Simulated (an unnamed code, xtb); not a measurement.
One start relaxed at several levels (xtb for GFN2-xTB, else the unnamed code in def2-TZVP with def2 ECPs; the unnamed code runs restricted): LaF3 (intended: SMILES [F][La]([F])[F]), positions of La1 and F4 exchanged.

```xyz
4

La     0.8619     1.5584    -0.8519
F      1.0982    -1.3678     0.8996
F     -1.9601    -0.1878    -0.0449
F     -0.0001    -0.0028    -0.0026
```
Charge 0, spin multiplicity 1.

Saddle points are followed down their imaginary modes. Bonds are judged by distance (1.2 times the sum of covalent radii, 1.32 for bridging hydrogen, 1.5 where pieces are held stiffly; atoms across a flat four-ring of two O, N, S or halogen bridges, and doubly bridged s-block atoms, are not joined).

```tsv
level	first stationary point	lowering from it (kcal/mol)	final structure	point group	F–La bonds (Å)	lowest mode (cm⁻¹)	rough cost (core-s, shared machine)
GFN2-xTB	first-order saddle, 22i cm⁻¹	0.1	same bonds	C3v	1.986	33	-
PBE	minimum	0.0	same bonds	C3v	2.157	75	200
PBE0	minimum	0.0	same bonds	C3v	2.144	69	200
```

Spin–orbit coupling is left out, which matters for heavy atoms.
GFN2-xTB: The first stationary point is planar (D3h); following its imaginary mode gives the shallow C3v pyramid.
